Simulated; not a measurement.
Starting geometry of a relaxation: [SeH3]−, start shape: pyramidal, angles summing to 284°.

```xyz
4

Se     0.0000     0.0000     0.6046
H      1.2901     0.0000    -0.2015
H     -0.6450     1.1172    -0.2015
H     -0.6450    -1.1172    -0.2015
```
Charge -1, spin multiplicity 1.

Question: Describe the outcome of relaxing it with Hartree-Fock/def2-TZVPD, restricted.

Answer: After 15 energy evaluations the energy has fallen by 275.9 kJ/mol and it ends as separated H2Se + H (closest contact Se1···H2 3.5 Å, total charge -1). Against the intended bonding: No longer counted as bonds: Se1–H2 (1.52 → 3.46 Å). The end point (C2v): first-order saddle, 243i cm⁻¹. The lowest imaginary mode moves mainly H4, H3, H2.
Pushed off the saddle, the structure relaxes by a further 27.83 kJ/mol and now the bonds are those of the previous point, in a shape that is bent, 94° (now against before: another conformation or arrangement). The end point (Cs): minimum.

Final geometry:
```xyz
4

Se    -0.3153    -0.5121    -0.0048
H      2.3722     0.5675     0.0329
H     -0.2573     0.9296    -0.0035
H     -1.7995    -0.5492    -0.0245
```

Which piece holds the charge is not read from the run. Bonds are judged by distance (1.2 times the sum of covalent radii, 1.32 for bridging hydrogen, 1.5 where pieces are held stiffly; atoms across a flat four-ring of two O, N, S or halogen bridges, and doubly bridged s-block atoms, are not joined).
